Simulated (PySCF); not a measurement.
C6H6O, SMILES C1(CC#C)=COC1.

Geometry: B3LYP-D3(BJ)/def2-SVP. The structure was generated by enumeration, and PubChem lists no compound with its InChIKey, so it may never have been made. One conformer was computed; it need not be the lowest.

Calculation: TDDFT-PBE/def2-SVPD in PySCF.

Vertical excitations. The molecule is in vacuum.

Computed excitation energies, oscillator strengths and character:
```
state  energy (eV)  λ (nm)      f                                                                main pairs
-----  -----------  ------  -----  ------------------------------------------------------------------------
S1            5.17     240  0.047                        HOMO→LUMO+1 35 %, HOMO→LUMO 35 %, HOMO→LUMO+2 26 %
S2            5.30     234  0.003                                        HOMO→LUMO+1 51 %, HOMO→LUMO+2 47 %
S3            5.50     226  0.025       HOMO→LUMO+3 48 %, HOMO→LUMO 21 %, HOMO→LUMO+2 20 %, HOMO→LUMO+1 8 %
S4            5.81     213  0.005                                                          HOMO→LUMO+4 89 %
S5            5.91     210  0.017                      HOMO−1→LUMO 59 %, HOMO→LUMO+3 14 %, HOMO−2→LUMO 13 %
S6            5.99     207  0.040      HOMO−1→LUMO 39 %, HOMO−2→LUMO 24 %, HOMO→LUMO+3 13 %, HOMO→LUMO 11 %
S7            6.18     201  0.021                        HOMO−2→LUMO 56 %, HOMO→LUMO 15 %, HOMO→LUMO+3 11 %
S8            6.23     199  0.002                                                         HOMO→LUMO+5 100 %
S9            6.47     192  0.009                                                          HOMO→LUMO+6 96 %
S10           6.60     188  0.002                                    HOMO−1→LUMO+1 67 %, HOMO−1→LUMO+2 24 %
T1            3.89     319      0                                                            HOMO→LUMO 94 %
T2            5.12     242      0                                                          HOMO→LUMO+1 82 %
T3            5.22     238      0                                                          HOMO→LUMO+2 95 %
T4            5.34     232      0  HOMO−2→LUMO 21 %, HOMO→LUMO+3 18 %, HOMO→LUMO+1 12 %, HOMO−1→LUMO+2 11 %
```
Triplets are in the Tamm–Dancoff approximation, which puts them higher than full response would, so one can lie above its singlet here.
